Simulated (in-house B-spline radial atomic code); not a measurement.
# Removing one electron from the livermorium ion Lv⁷⁰⁺

Closed shell [Kr] 4d10. Computed with a B-spline radial code for spherical atoms: Koopmans values of Dirac-Hartree-Fock plus a diagonal self-energy, in second order or with its direct term screened (direct RPA, with the hole-particle interaction, or full time-dependent Hartree-Fock), linearised in energy; no-pair Dirac-Coulomb Hamiltonian, finite nucleus. Shifts add to the Koopmans value (the ΔSCF shift is orbital relaxation alone); the final value takes TDHF screening with Breit and QED.

The configuration is carried over from the isoelectronic series.

Command:
```bash
python run_mb.py task.json out
```
Settings (nuclear radius in fm, box in bohr, cutoff in hartree):
```
basis_form          2
Z                   116
core_configuration  [Kr] 4d10
rms_radius          6.12259
mass_number         293
speed_of_light      137.036
box_radius          2.014
lmax                7
intervals           55
virtual_cutoff      53824.0
```

Time taken, with all properties: 78 s on 1 thread of Arm Neoverse N1 (shared host).

Energies in eV:

```
subshell  Koopmans  ΔSCF shift  second order  direct RPA  hole-particle   TDHF  Breit + QED    final
   4d5/2   5393.31      -1.676             ?           ?              ?      ?            ?        ?
   4d3/2   5576.15      -1.964         0.461       0.434          0.381  0.394       -7.065  5569.48
```

(1) What does the self-energy do to 4d5/2?

## Answers

(1) It shifts the removal energy by 0.353 eV in second order, 0.411 with direct RPA, 0.359 with the hole-particle term and 0.371 with TDHF screening (quasi-particle weight 0.996); Breit and QED add -5.010 eV. The final value is 5388.67 eV.
